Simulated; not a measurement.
Values are calculated unless marked as measured or tabulated.
Am+, configuration [Rn] 5f5.75 6d1.25 7s1 (fractional occupations, a model configuration). Level of theory: Dirac Kohn-Sham, BLYP, spin-unpolarised, spherical densities, point nucleus; open shells are shared between the two j in proportion to 2j + 1 (a radial shooting solver on a logarithmic mesh with Libxc functionals).

X-ray form factor f0, the Fourier transform of the density (f0(0) = 94):

sin(theta)/lambda (1/angstrom)  f0 (electrons)
0.05                                    92.636
0.1                                     89.164
0.15                                    84.710
0.2                                     80.020
0.25                                    75.429
0.3                                     71.100
0.4                                     63.482
0.5                                     57.192
0.6                                     51.908
0.8                                     43.419
1                                       36.942
1.25                                    30.700
1.5                                     25.722
2                                       18.667

Cost: the run behind this needed 0.34 s on one thread (processor not recorded).
